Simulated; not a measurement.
Species: At I. Configuration: [Hg] 6p4 7p1 (not the ground configuration). Method: scalar-relativistic Kohn-Sham, exchange-only PBE, spin-polarised, spherical densities, finite nucleus; open shells are filled with parallel spins first (spin-orbit coupling, left out, can overturn this in heavy ions); Fermi nuclear charge, rms radius 5.5391 fm; computed with a radial shooting solver on a logarithmic mesh with Libxc functionals.

Radial electron density D(r) = 4 pi r^2 rho(r):

| r (bohr) | D(r) (e/bohr) | spin D(r) |
|---|---|---|
| 0.001949 | 35.74 | -0.000131 |
| 0.002325 | 44.16 | -0.000146 |
| 0.00275 | 53.41 | -0.000150 |
| 0.003253 | 63.74 | -0.000135 |
| 0.003879 | 75.41 | -0.0000788 |
| 0.004588 | 86.88 | 0.0000414 |
| 0.005428 | 97.96 | 0.000270 |
| 0.006472 | 108.1 | 0.000697 |
| 0.007656 | 115.4 | 0.00138 |
| 0.009057 | 119.4 | 0.00246 |
| 0.0108 | 119.6 | 0.00418 |
| 0.01278 | 116.2 | 0.00656 |
| 0.01511 | 111.1 | 0.00980 |
| 0.01802 | 106.7 | 0.0141 |
| 0.02132 | 106.9 | 0.0186 |
| 0.02522 | 114.1 | 0.0229 |
| 0.03007 | 129.0 | 0.0255 |
| 0.03557 | 146.5 | 0.0244 |
| 0.04208 | 159.9 | 0.0184 |
| 0.05018 | 162.2 | 0.00787 |
| 0.05936 | 151.7 | -0.00216 |
| 0.07021 | 136.1 | -0.00503 |
| 0.08372 | 127.9 | 0.00591 |
| 0.09904 | 135.2 | 0.0268 |
| 0.1172 | 149.6 | 0.0431 |
| 0.1397 | 152.6 | 0.0366 |
| 0.1653 | 133.2 | 0.0109 |
| 0.1955 | 104.3 | -0.00227 |
| 0.2331 | 89.13 | 0.0278 |
| 0.2758 | 96.25 | 0.0744 |
| 0.3262 | 105.7 | 0.0761 |
| 0.389 | 96.26 | 0.0198 |
| 0.4601 | 70.64 | -0.00115 |
| 0.5443 | 46.39 | 0.0828 |
| 0.6491 | 33.72 | 0.204 |
| 0.7678 | 29.71 | 0.192 |
| 0.9083 | 25.63 | 0.0403 |
| 1.083 | 18.89 | -0.0505 |
| 1.281 | 12.51 | 0.133 |
| 1.516 | 8.146 | 0.550 |
| 1.807 | 5.560 | 0.976 |
| 2.138 | 3.989 | 1.13 |
| 2.529 | 2.682 | 0.970 |
| 3.016 | 1.530 | 0.628 |
| 3.567 | 0.7604 | 0.333 |
| 4.22 | 0.3408 | 0.168 |
| 5.032 | 0.1721 | 0.118 |
| 5.952 | 0.1446 | 0.131 |
| 7.041 | 0.1553 | 0.153 |
| 8.396 | 0.1412 | 0.141 |
| 9.932 | 0.09995 | 0.0999 |
| 11.75 | 0.05575 | 0.0557 |
| 14.01 | 0.02345 | 0.0235 |
| 16.57 | 0.007673 | 0.00767 |
| 19.61 | 0.001727 | 0.00173 |
| 23.38 | 0.0002255 | 0.000225 |

D(r) has 5 maxima, at r = 0.00997, 0.0474, 0.131, 0.331, 7.21 bohr, and minima at 0.0195, 0.0837, 0.237, 5.81 bohr, inside which lie 1.86, 10.92, 30.10, 84.15 electrons.

The run behind this needed 0.39 s on one thread of Intel Xeon Platinum 8488C. The host was shared with other jobs, which can slow a run.
